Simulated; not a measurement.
Reactions of C3H9AlS (`CSC[CH2][AlH2]`).

Isolated molecules relaxed with PBE0-D4/def2-TZVP; ΔE leaves out vibrations. CCSD(T)/CBS is the MP2 limit (def2-TZVPP, def2-QZVPP) plus CCSD(T) − MP2 in def2-TZVPP, frozen cores. This one scheme is used for every species. Functionals use def2-TZVPP. def2 core potentials past Kr. For Te outer-core shells are correlated without core-valence functions, which leaves a few kJ/mol of doubt a bond. One conformer a species, not always the lowest. Close contacts that the SMILES don't draw, and that count in the energies: Al···S 2.49 Å in `CSC[CH2][AlH2]`; S···Al 2.49 Å in `O[SiH]([AlH2])S`; H···Al 2.01 Å in `[AlH2][S][AlH][SiH3]`.

```tsv
reaction	CCSD/CBS(def2) (kJ/mol)	HF/CBS(def2) (kJ/mol)	B2PLYP (kJ/mol)	r2SCAN-D4 (kJ/mol)
`CSC[CH2][AlH2]` + `N=CS` → `[AlH2]/[N]=C\S` + `CCSC`	-64	-88	-74	-61
`CSC[CH2][AlH2]` + H₂ → `CSC` + `[CH3][AlH2]`	-34	-70	-40	-21
`CSC[CH2][AlH2]` + CH₄ → `CCCSC` + `[AlH3]`	79	58	80	95
`CSC[CH2][AlH2]` + `O[SiH2]S` → `O[SiH]([AlH2])S` + `CCSC`	32	40	29	25
`CSC[CH2][AlH2]` + `CCF` → `C[CH](F)[AlH2]` + `CCSC`	64	52	61	73
`CSC[CH2][AlH2]` + `C=C[SiH2]S` → `C=C[SiH2][S][AlH2]` + `CCSC`	-99	-112	-98	-92
`CSC[CH2][AlH2]` + H–F → `CSCF` + `[CH3][AlH2]`	74	34	57	67
`CSC[CH2][AlH2]` + H₂Te → `[AlH2][CH2]C[TeH]` + CH₃SH	33	24	33	49
`CSC[CH2][AlH2]` + `OC(F)F` → `O[C](F)(F)[AlH2]` + `CCSC`	58	48	54	67
`CSC[CH2][AlH2]` + `[SiH3][AlH][SH]` → `[AlH2][S][AlH][SiH3]` + `CCSC`	-99	-97	-95	-99
```

Q: Give the CCSD(T)/CBS values in the same order. (An estimate is asked.)

A: Computed: -60, -25, 83, 31, 67, -97, 80, 36, 62, -99 kJ/mol.

Largest T1 diagnostic: 0.015, for `[AlH2]/[N]=C\S`.

Wall times of runs on species here (2 to 15 atoms): PBE0-D4/def2-TZVPP single point (25 runs), 0.05 to 8.5 s each; PBE0-D4/def2-TZVP vibrational analysis (22 runs), 0.15 s to 4.7 min each. They ran on 2 to 4 threads of various AMD EPYC, Arm Neoverse and Intel Xeon processors (where recorded). Some hosts were shared, so the times are rough. The program was a development build.
